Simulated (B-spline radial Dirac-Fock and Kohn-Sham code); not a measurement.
Binding energies of Bh⁶⁶⁺

System: the Bh⁶⁶⁺ ion, [Kr] 4d5 (predicted ground configuration); nuclear rms radius 5.9733 fm (A = 270).

Level of theory: ΔSCF Dirac-Fock with Breit, self-energy and vacuum polarisation, finite nucleus, configuration average; a radial atomic solver. Electron correlation is not included. Energies are counted from the vacuum level.

All terms are in eV, carry their sign (relaxation lowers the binding energy) and add up to the binding energy; ⟨r⟩ is the mean radius of the orbital in the initial state.

```
subshell  −ε (Koopmans)  relaxation    Gaunt  retardation      QED  binding energy  ⟨r⟩ (bohr)
       K       174274.8      -80.29  -921.59        90.16  -445.11        172918.0       0.011
      L1        38069.7      -32.24  -125.96        10.79   -82.19         37840.1       0.044
      L2        37044.2      -39.21  -205.63        16.09   -14.10         36801.3       0.035
      L3        28638.0      -29.59  -118.07        30.47   -12.16         28508.7       0.047
      M1        12989.9       -8.73   -29.20         2.83   -19.35         12935.4       0.114
      M2        12523.7      -10.14   -45.39         2.93    -3.93         12467.1       0.106
      M3        10442.7       -7.30   -26.11         6.96    -3.74         10412.5       0.127
      M4         9747.3       -9.82   -19.79         1.97     1.04          9720.7       0.109
      M5         9370.9       -8.81   -14.39         2.17     0.20          9350.0       0.115
      N1         6031.3       -1.43    -9.87         1.10    -6.34          6014.8       0.233
      N2         5808.0       -1.64   -14.73         1.07    -1.24          5791.4       0.227
      N3         5112.1       -1.16    -8.52         2.49    -1.28          5103.6       0.258
    N4,5         4723.5       -1.28    -5.22         0.90     0.13          4718.0       0.253
```

For the deepest level, K (1s), the Breit terms make up -0.481 % of the binding energy, QED -0.257 % and orbital relaxation -0.046 %.

Spin-orbit splittings: 2p 8292.7 eV, 3p 2054.6 eV, 3d 370.6 eV, 4p 687.8 eV.

Going to the tabulated ground configuration of the next ion removes an electron from N4,5 (4d), computed at 4718.0 eV. NIST lists 4660 ± 40 eV as the ionisation energy of this species (theoretical), -58.05 eV from the computed value. Where a p, d or f shell is open in either ion the computed value averages over both j values and all terms, while the table refers to the lowest levels; that difference holds spin-orbit splitting (largest in heavy or highly charged ions), term energies where several electrons share open shells, and correlation, and it can reach 10 % or more.
